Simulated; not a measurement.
All-electron atom: Au I in [Xe] 4f14 5d10 6s1. Method: Dirac Kohn-Sham, BLYP, spin-unpolarised, spherical densities, finite nucleus; Fermi nuclear charge, rms radius 5.4371 fm; computed with a radial shooting solver on a logarithmic mesh with Libxc functionals.

Spin-orbit splittings of the eigenvalues, e(l+1/2) - e(l-1/2), with zeta = 2 splitting/(2l+1) and mean radii in bohr:

[
 {"shell": "2p", "occ.": "6", "splitting (eV)": "1836", "zeta (eV)": "1224", "<r> j=l-1/2": "0.05798", "<r> j=l+1/2": "0.06653"},
 {"shell": "3p", "occ.": "6", "splitting (eV)": "405.1", "zeta (eV)": "270.1", "<r> j=l-1/2": "0.1736", "<r> j=l+1/2": "0.1893"},
 {"shell": "3d", "occ.": "10", "splitting (eV)": "87.09", "zeta (eV)": "34.83", "<r> j=l-1/2": "0.1648", "<r> j=l+1/2": "0.1696"},
 {"shell": "4p", "occ.": "6", "splitting (eV)": "97.19", "zeta (eV)": "64.79", "<r> j=l-1/2": "0.4094", "<r> j=l+1/2": "0.4435"},
 {"shell": "4d", "occ.": "10", "splitting (eV)": "18.10", "zeta (eV)": "7.239", "<r> j=l-1/2": "0.4519", "<r> j=l+1/2": "0.4631"},
 {"shell": "4f", "occ.": "14", "splitting (eV)": "3.812", "zeta (eV)": "1.089", "<r> j=l-1/2": "0.4953", "<r> j=l+1/2": "0.5023"},
 {"shell": "5p", "occ.": "6", "splitting (eV)": "16.54", "zeta (eV)": "11.03", "<r> j=l-1/2": "1.003", "<r> j=l+1/2": "1.103"},
 {"shell": "5d", "occ.": "10", "splitting (eV)": "1.525", "zeta (eV)": "0.6101", "<r> j=l-1/2": "1.575", "<r> j=l+1/2": "1.663"}
]

The calculation behind this took 0.19 s of wall time on one thread (processor not recorded).
